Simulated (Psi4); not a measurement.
cesium atom (Cs), doublet (core potentials on Cs).

The Psi4 input:
```
memory 2 GB

molecule {
0 2
  Cs    0.00000000    0.00000000    0.00000000
}

set basis def2-sv(p)
set reference uks

energy('pbe')
print_variables()
```

### Question
Predict the <S^2> from PBE/def2-SV(P) in Psi4 1.11.

### Answer
0.750

### Question
What is the computed total energy (PBE/def2-SV(P))?

### Answer
-20.1471 Eh

### Question
Give the number of basis functions at the level PBE/def2-SV(P).

### Answer
24

These values belong to the state on which the SCF converged, which isn't shown to be the lowest.
